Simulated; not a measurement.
An input meant for Zr(C5H4Me)H3 (C6H10Zr) (charge 0, singlet).

```yaml
crystal:
  periodic: [false, false, false]
  atoms:
    - {symbol: Zr, position_ang: [-0.224759, -0.304879, -1.108537]}
    - {symbol: C, position_ang: [0.262241, 0.354168, 0.430367]}
    - {symbol: C, position_ang: [0.763340, 1.195019, 0.392455]}
    - {symbol: C, position_ang: [-0.633724, 0.362929, 0.352614]}
    - {symbol: C, position_ang: [-0.907530, -0.500512, 0.380388]}
    - {symbol: C, position_ang: [-0.223781, -1.181177, 0.329791]}
    - {symbol: C, position_ang: [0.475370, -0.603432, 0.354367]}
    - {symbol: H, position_ang: [1.348372, 0.899947, 0.120220]}
    - {symbol: H, position_ang: [1.032115, 1.201469, 1.194268]}
    - {symbol: H, position_ang: [0.566233, 1.804723, 0.105090]}
    - {symbol: H, position_ang: [-1.180736, 0.848809, 0.361439]}
    - {symbol: H, position_ang: [-1.534793, -0.697109, 0.287854]}
    - {symbol: H, position_ang: [-0.273830, -1.669688, 0.351457]}
    - {symbol: H, position_ang: [1.099363, -0.846226, 0.420917]}
    - {symbol: H, position_ang: [1.054403, -0.268909, -1.201522]}
    - {symbol: H, position_ang: [-0.709026, 0.702866, -1.413974]}
    - {symbol: H, position_ang: [-0.736735, -1.186415, -1.288589]}
basis:
  gaussian: {orbitals: def2-SVP}
hamiltonian: {xc: {name: HSE06}, dispersion: d3bjatm}
accuracy: high
scf: {omitted_lower_state_checks: [starts]}
```

```sh
$ dft run in.yaml --threads 2 --pin off --events-out ev --progress --plain --max-ram 20480MiB --backend cpu
```

Output, abridged:

```
Functional definition: HSE06
3796 factors; integrals over basis functions are off by at most 3.3e-9 eV
124 factors; integrals over basis functions are off by at most 9.5e-10 eV
mean field evaluation 1: about -7368.5659 eV, gradient 2.4e2 eV
mean field evaluation 2: about -6223.1741 eV, gradient 6.6e2 eV
mean field evaluation 4: about -7461.3547 eV, gradient 2.4e1 eV
mean field evaluation 8: about -7462.5283 eV, gradient 4.8e-1 eV
mean field evaluation 16: about -7463.4743 eV, gradient 1.9e-3 eV
mean field -7463.47425993 eV, -274.2776201279 hartree, gradient 2.5e-8 eV, S^2 0.000000; 0 other end points of the search recorded, 0 dependent functions left out
reference -7463.47426601 eV, -274.2776203513 hartree; 29, 29 occupied and 136, 136 virtual orbitals, 3796 factors
Total energy: -7463.89066339 eV, -274.2929226728 hartree
Checks for a lower state left out: starts
```

(1) Something in this input is off. What?

## Answers

(1) The geometry is squeezed to about two thirds of its size. The run converged. The result belongs to that input, not to the species as meant.

The run behind this (17 atoms in its input) took 17 s of wall time on 2 threads of AMD EPYC 7R13. The host was shared, so the time is rough. The program was a development build.
